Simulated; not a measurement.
CrCl hexadecafluorophthalocyanine (CrC32N8ClF16), relaxed as a quartet with UKS PBE-D4/def2-SVP, starting from the force-field geometry. Force threshold 0.03 eV/Å.

Single mean-field runs in def2-SVP are fitted with def2-universal-jkfit.

Start:

```xyz
58

F    -5.368   -1.721    5.611
C    -4.245   -1.289    5.062
C    -3.203   -0.774    5.841
F    -3.364   -0.701    7.188
C    -1.998   -0.327    5.252
F    -1.014    0.161    6.026
C    -1.833   -0.405    3.860
C    -2.868   -0.934    3.061
C    -4.072   -1.358    3.660
F    -5.031   -1.885    2.901
C    -2.448   -0.895    1.719
N    -3.172   -1.331    0.603
C    -2.754   -1.314   -0.723
N    -1.510   -0.806   -1.177
C    -1.463   -0.964   -2.577
N    -0.408   -0.591   -3.428
C     0.798   -0.038   -3.004
N     1.176    0.268   -1.677
C     2.469    0.821   -1.724
N     3.219    1.225   -0.603
C     2.797    1.198    0.728
N     1.542    0.709    1.190
C     1.533    0.885    2.611
N     0.436    0.497    3.423
C    -0.777   -0.058    3.036
N    -1.141   -0.336    1.710
C     2.735    1.417    2.989
C     3.225    1.764    4.260
F     2.481    1.562    5.371
C     4.507    2.310    4.372
F     5.002    2.662    5.583
C     5.298    2.531    3.241
F     6.546    3.062    3.355
C     4.815    2.186    1.981
F     5.551    2.385    0.861
C     3.522    1.621    1.826
C     2.915    0.847   -3.073
C     4.102    1.255   -3.633
F     5.100    1.770   -2.881
C     4.259    1.190   -5.049
F     5.418    1.617   -5.595
C     3.234    0.663   -5.837
F     3.408    0.585   -7.167
C     2.044    0.241   -5.235
F     1.061   -0.262   -6.029
C     1.862    0.307   -3.850
C    -2.682   -1.526   -2.987
C    -3.188   -1.865   -4.247
F    -2.438   -1.680   -5.337
C    -4.470   -2.412   -4.384
F    -4.954   -2.768   -5.574
C    -5.254   -2.632   -3.219
F    -6.503   -3.163   -3.344
C    -4.742   -2.284   -1.959
F    -5.502   -2.468   -0.854
C    -3.479   -1.719   -1.840
Cr   -0.150    0.352   -0.046
Cl   -1.023    2.415   -0.267
```

(1) Estimate the energy that the relaxation releases and the steps that it takes.

(2) Does the start keep its bonding and symmetry?

(3) Predict the relaxed structure.

Results:

(1) 288.8 kJ/mol, in 6 steps; 73 s on 4 threads of AMD EPYC 7R13 on a shared host and a share (37 GiB) of an NVIDIA H100 80GB HBM3. No frequencies were taken in this run, so the end may be a saddle point.

(2) By distances, no bond broke or formed. The bond that changes most is N26–Cr57, from 2.13 to 1.98 Å (atoms count from 1). Point group C4v at the start, C4v at the end, both within 0.05 Å.

(3) 
Cartesian coordinates in Å:
```
F -5.295 -1.708 5.555
C -4.175 -1.288 4.969
C -3.139 -0.763 5.775
F -3.316 -0.705 7.094
C -1.937 -0.306 5.203
F -0.986 0.179 5.995
C -1.800 -0.384 3.811
C -2.841 -0.912 3.002
C -4.036 -1.370 3.571
F -5.033 -1.872 2.849
C -2.369 -0.849 1.625
N -3.085 -1.261 0.590
C -2.655 -1.219 -0.661
N -1.434 -0.754 -1.120
C -1.395 -0.887 -2.497
N -0.407 -0.555 -3.314
C 0.737 -0.031 -2.903
N 1.111 0.268 -1.604
C 2.387 0.805 -1.620
N 3.102 1.222 -0.586
C 2.674 1.174 0.666
N 1.453 0.709 1.125
C 1.414 0.842 2.502
N 0.423 0.517 3.318
C -0.718 -0.013 2.908
N -1.092 -0.313 1.609
C 2.675 1.410 2.960
C 3.157 1.736 4.235
F 2.446 1.554 5.343
C 4.451 2.280 4.332
F 4.951 2.608 5.523
C 5.243 2.488 3.179
F 6.462 3.006 3.320
C 4.759 2.157 1.899
F 5.535 2.366 0.840
C 3.470 1.620 1.802
C 2.869 0.844 -2.994
C 4.076 1.275 -3.560
F 5.075 1.772 -2.838
C 4.224 1.173 -4.956
F 5.352 1.573 -5.540
C 3.187 0.648 -5.762
F 3.373 0.571 -7.079
C 1.976 0.212 -5.192
F 1.027 -0.277 -5.984
C 1.828 0.317 -3.804
C -2.646 -1.479 -2.953
C -3.116 -1.831 -4.224
F -2.403 -1.654 -5.332
C -4.402 -2.396 -4.320
F -4.893 -2.745 -5.508
C -5.193 -2.605 -3.166
F -6.404 -3.143 -3.305
C -4.719 -2.253 -1.889
F -5.493 -2.467 -0.829
C -3.441 -1.688 -1.795
Cr -0.084 0.199 -0.022
Cl -0.931 2.204 -0.240
```
Bond lengths: 32 × C–C 1.40 to 1.46 Å; 16 × C–N 1.32 to 1.38 Å; 16 × C–F 1.33 Å; 4 × Cr–N 1.98 Å; 1 × Cl–Cr 2.19 Å.
